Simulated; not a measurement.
Cartesian coordinates in Å:
```
B 1.0739 1.6200 0.8044
C 0.2793 0.3156 1.0128
F -1.0477 0.4854 1.4128
C 0.3215 -0.1416 -0.4600
Si -1.1312 -1.2776 -0.8804
H 0.4861 2.6400 0.6060
H 2.2626 1.5591 0.7028
H 0.7094 -0.4612 1.6478
H 0.2800 0.7075 -1.1610
H 1.2548 -0.6741 -0.6558
H -1.2189 -2.3619 0.1306
H -0.8606 -1.8797 -2.2142
H -2.4091 -0.5316 -0.9459
```

Total charge 0; spin multiplicity 1.

Problem. List the PBE/def2-TZVPP orbital energies in eV. (Best estimate.)

Solution. The calculation gave: Occupied: -1779.67, -659.61, -270.80, -269.60, -177.16, -137.43, -94.17, -94.15, -94.15, -29.68, -19.42, -15.72, -13.44, -12.64, -12.32, -11.42, -10.23, -10.15, -8.69, -8.54, -8.30, -8.19, -7.97, -6.99. Lowest empty: -2.37, -0.12, 0.32, 0.66, 0.81, 1.02, 1.33, 1.84.
